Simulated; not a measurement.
Input (r2SCAN/def2-TZVP):

Input:
```yaml
crystal:
  periodic: [false, false, false]
  atoms:
    - {symbol: S, position_ang: [-0.04999147, -0.01908382, -0.41466625]}
    - {symbol: C, position_ang: [-0.07168400, -0.01278042, 1.22690343]}
    - {symbol: H, position_ang: [1.22996749, 0.38202373, -0.72676059]}
basis:
  gaussian:
    orbitals: def2-TZVP
hamiltonian:
  xc: {name: r2SCAN}
magnetization: {spin_polarized: true, initial_magnetization: 1}
relax: {f_tol: 0.003, max_steps: 100}
```

End of the output:

```
the calculation of the forces begins
reference -11883.75925991 eV, -436.7200977004 hartree; 12, 11 occupied and 62, 63 virtual orbitals, 485 factors
relax step   4: F+E_penalty+E_count = -11883.75925075 eV  Δ(F+E_penalty+E_count) = -5.070e-7 eV  max|allowed force component| = 1.654e-3 eV/Å  Δτ_max = 0.0001 Å  (31 SCF iters, accepted)
integrals: 0.01 GiB planned
485 factors; their error is unknown
mean field: 0.18 GiB planned
mean field evaluation 64: about -11883.7593 eV, gradient 6.1e-5 eV
mean field -11883.75925075 eV, -436.7200973638 hartree, gradient 3.4e-5 eV, S^2 0.759011; 2 other end points of the search recorded, 0 dependent functions left out
the calculation of the forces begins
reference -11883.75925991 eV, -436.7200977004 hartree; 12, 11 occupied and 62, 63 virtual orbitals, 485 factors
Total energy: -11883.75925991 eV, -436.7200977004 hartree
Atom 0 at    -0.050304    -0.019168    -0.412903 Å, force     0.000049     0.000005    -0.001320 eV/Å
Atom 1 at    -0.073207    -0.013256     1.227505 Å, force    -0.000245    -0.000064     0.001654 eV/Å
Atom 2 at     1.231802     0.382583    -0.729126 Å, force     0.000196     0.000059    -0.000334 eV/Å
Dipole moment:     0.199938     0.058918    -0.515611 e Å
```

It need not be the lowest isomer of its formula.
